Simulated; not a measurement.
C3H8OSi can be A, `OC1([SiH3])CC1`, or B, `C/C=C(\O)[SiH3]`.

Program: an electronic-structure code. Geometries: PBE0-D4/def2-TZVP. ΔE: electronic, gas phase. CCSD(T)/CBS adds triple-zeta CCSD(T) − MP2 to the extrapolated MP2 energy (def2 sets, frozen cores). Functionals use def2-TZVPP. B3LYP here is the variant with VWN-RPA as its local correlation; programs differ in this. Each species was taken in one conformer, which may not be the lowest.

Question: Which isomer does CCSD(T)/CBS put lower? Give the gap. (An estimate is asked.)

Answer: the program gave: B, by 48.7 kJ/mol.

Question: Give E(B) − E(A) in kJ/mol with PBE0-D4, MP2/def2-TZVPP, B3LYP-D4, B3LYP, r2SCAN-D4, HF/def2-TZVPP, ωB97M-V. (Estimate.)

Answer: The calculation gave: PBE0-D4 -39.1, MP2/def2-TZVPP -38.8, B3LYP-D4 -58.1, B3LYP -59.8, r2SCAN-D4 -47.2, HF/def2-TZVPP -56.5, ωB97M-V -42.3. None reverses the order clearly.

Largest T1 diagnostic: 0.012.

From PBE to PBE0 (25 % exact exchange), in def2-TZVPP and without D4, E(B) − E(A) moves by +8.4 kJ/mol. In def2-TZVPP, CCSD(T) changes the Hartree–Fock value by +9.0 kJ/mol (the triples alone add −1.9 kJ/mol) and MP2 changes it by +17.7 kJ/mol.

Wall-clock times of runs on species here (13 atoms): PBE0-D4/def2-TZVPP single point (2 runs), 2.2 to 3.2 s each; CCSD(T)/def2-TZVPP single point (2 runs), 1.8 to 3.3 min each. They ran on 4 threads of Arm Neoverse V1 or Intel Xeon Platinum 8488C. The hosts were shared with other jobs. The program was a development build.
